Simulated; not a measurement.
Two isomers of CH6FGeNO: A = `[CH3][Ge]([NH2])([OH])[F]`, B = `N[CH2][GeH]([OH])[F]`.

Computed with an electronic-structure code on PBE0-D4/def2-TZVP structures; ΔE is electronic, products minus reactants. CCSD(T)/CBS is the MP2 limit (def2-TZVPP, def2-QZVPP) plus CCSD(T) − MP2 in def2-TZVPP, frozen cores. Functionals use def2-TZVPP. B3LYP here is the variant with VWN-RPA as its local correlation; programs differ in this. For Ge outer-core shells are correlated without core-valence functions, which leaves a few kJ/mol of doubt a bond. Scalar relativity is left out up to krypton. One conformer a species, not always the lowest.

A:

```xyz
11

C    -1.013   -1.107    0.473
Ge    0.421    0.027   -0.134
N    -0.125    1.417   -1.143
O     1.490    0.642    1.135
F     1.497   -0.973   -1.078
H    -1.631   -1.410   -0.373
H    -1.629   -0.579    1.201
H    -0.596   -1.999    0.941
H    -1.111    1.619   -1.164
H     0.420    2.263   -1.082
H     2.279    0.101    1.224
```

B:

```xyz
11

N    -1.1707    1.4447   -0.2497
C    -0.7281    0.2776    0.4982
Ge    0.9353   -0.3980   -0.2515
O     0.9957   -2.1289    0.1047
F     2.2900    0.3129    0.5850
H    -1.5086    1.1877   -1.1680
H    -1.9302    1.9136    0.2268
H    -0.4786    0.5781    1.5191
H    -1.4459   -0.5509    0.5701
H     1.1971   -0.1053   -1.7399
H     1.8439   -2.5316   -0.0948
```

Question: Which is lower in electronic energy at CCSD(T)/CBS, and by how much? (An estimate is asked.)

Answer: The calculation gave: A, by 30.2 kcal/mol.

Question: Give E(B) − E(A) in kcal/mol with PBE-D4, r2SCAN-D4, ωB97M-V, B2PLYP, PBE0-D4, B3LYP-D4, CCSD(T)/def2-TZVPP. (Estimate.)

Answer: the program gave: PBE-D4 27.0, r2SCAN-D4 29.7, ωB97M-V 29.2, B2PLYP 29.5, PBE0-D4 28.2, B3LYP-D4 28.3, CCSD(T)/def2-TZVPP 30.2. None reverses the order clearly.

Largest T1 diagnostic: 0.011.

From PBE to PBE0 (25 % exact exchange), in def2-TZVPP and without D4, E(B) − E(A) moves by +1.2 kcal/mol.

Wall times of runs on species here (11 atoms): PBE-D4/def2-TZVPP single point (2 runs), 2.1 to 2.7 s each; PBE0-D4/def2-TZVPP single point (2 runs), 2.9 to 3.4 s each; B3LYP-D4/def2-TZVPP single point (2 runs), 4.2 to 5.5 s each; wB97M-V/def2-TZVPP single point (2 runs), 11 to 13 s each; PBE0-D4/def2-TZVP relaxation (2 runs), 38 to 45 s each; CCSD(T)/def2-TZVPP single point (2 runs), 4.4 to 5.4 min each. They ran on 4 threads of Arm Neoverse V1 or Arm Neoverse V2. The hosts were shared, so the times are rough. The program was a development build.
